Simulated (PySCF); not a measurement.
SMILES C(F)=C=C=C=C(F)C(F)(F)F, C6HF5

Molfile (atoms numbered from 1):
```
C6HF5
     RDKit          3D

 12 11  0  0  0  0  0  0  0  0999 V2000
    4.3086    0.5424   -0.9352 F   0  0  0  0  0  0  0  0  0  0  0  0
    3.5211    0.5093    0.1263 C   0  0  0  0  0  0  0  0  0  0  0  0
    2.2559    0.1464    0.0713 C   0  0  0  0  0  0  0  0  0  0  0  0
    1.0232   -0.1940    0.0720 C   0  0  0  0  0  0  0  0  0  0  0  0
   -0.2119   -0.5305    0.0712 C   0  0  0  0  0  0  0  0  0  0  0  0
   -1.4916   -0.8285    0.0591 C   0  0  0  0  0  0  0  0  0  0  0  0
   -1.9642   -2.0560    0.2320 F   0  0  0  0  0  0  0  0  0  0  0  0
   -2.6033    0.1722   -0.1466 C   0  0  0  0  0  0  0  0  0  0  0  0
   -3.3335   -0.1549   -1.2108 F   0  0  0  0  0  0  0  0  0  0  0  0
   -3.4147    0.1875    0.9098 F   0  0  0  0  0  0  0  0  0  0  0  0
   -2.1167    1.3916   -0.3245 F   0  0  0  0  0  0  0  0  0  0  0  0
    4.0268    0.8136    1.0495 H   0  0  0  0  0  0  0  0  0  0  0  0
  1  2  1  0
  2  3  2  0
  3  4  2  0
  4  5  2  0
  5  6  2  0
  6  7  1  0
  6  8  1  0
  8  9  1  0
  8 10  1  0
  8 11  1  0
  2 12  1  0
M  END
```

Method: TDDFT CAM-B3LYP/aug-cc-pVDZ excited states, vertical, gas phase (PySCF). Geometry: PBE0-D3(BJ)/def2-SVP.

Question: How strongly do the lowest singlets absorb one photon, and two photons of half the energy?

Answer: δ for parallel linear polarisation; σ at the peak of a Lorentzian of half width 0.1 eV, single beam; Ω is circular over linear.
```tsv
state	E (eV)	f	photon λ (nm)	δ (au)	σ (GM)	Ω	main
S1	3.58	0.000	693	0.18	0.00	1.50	HOMO→LUMO 0.93
S2	3.86	0.000	643	0.21	0.00	1.50	HOMO−1→LUMO+1 0.93
S3	4.73	0.001	525	21.1	0.17	0.57	HOMO−1→LUMO 0.50, HOMO→LUMO+1 0.47
S4	6.05	2.177	410	27.8	0.37	0.55	HOMO→LUMO+1 0.47, HOMO−1→LUMO 0.44
S5	6.52	0.002	380	15.1	0.23	1.49	HOMO−2→LUMO 0.69, HOMO→LUMO+2 0.18
S6	6.73	0.002	369	74.3	1.23	1.48	HOMO→LUMO+2 0.52, HOMO−3→LUMO+1 0.25
```

Among these, the strongest one-photon state is S4, the strongest two-photon state S6, with a dipole change of 3.9 D (relaxed, norm of the difference vector).

Cost: the PySCF run behind this (12 atoms in its input) needed 83 s of wall time on one thread of Intel Xeon Platinum 8488C. The host was shared with other jobs.
